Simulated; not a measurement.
Values are calculated unless marked as measured or tabulated.
Problem. Po III, configuration [Xe] 4f14 5d9 6s2 6p2 7s1 (not the ground configuration). Level of theory: scalar-relativistic Kohn-Sham, OLYP, spin-polarised, spherical densities, point nucleus; open shells are filled with parallel spins first (spin-orbit coupling, left out, can overturn this in heavy ions) (a radial shooting solver on a logarithmic mesh with Libxc functionals). Some entries of the table are withheld. Estimate them.

orbital,occ.,eigenvalue (eV),<r> (bohr)
1s up,1,-93311.46,0.01553
1s down,1,-93311.40,0.01553
2s up,1,-16873.81,0.06536
2s down,1,-16873.65,0.06536
2p up,3,-14395.14,0.05967
2p down,3,-14394.98,0.05967
3s up,1,-4119.349,0.1687
3s down,1,-4119.246,0.1687
3p up,3,-3413.910,0.1711
3p down,3,-3413.797,0.1711
3d up,5,-2718.361,0.1551
3d down,5,-2718.216,0.1551
4s up,1,-981.0719,0.3699
4s down,1,-980.8905,0.3699
4p up,3,-749.9537,0.3952
4p down,3,-749.7729,0.3952
4d up,5,-489.8131,0.4139
4d down,5,-489.5998,0.4138
4f up,7,-203.9424,0.4281
4f down,7,-203.6858,0.4278
5s up,1,-201.5212,0.8064
5s down,1,-200.6546,0.8059
5p up,3,-135.3129,0.9147
5p down,3,-134.3599,0.9136
5d up,5,-61.1961,1.143
5d down,4,-60.0025,1.136
6s up,1,-40.3988,1.890
6s down,1,-38.1798,1.892
6p up,2,(1),2.315
6p down,0,(2),2.382
7s up,1,(3),4.217

Solution. 
(1) 6p up eigenvalue (eV): -26.1267
(2) 6p down eigenvalue (eV): -24.0490
(3) 7s up eigenvalue (eV): -12.7771

The calculation behind this needed 0.38 s on one thread (processor not recorded).
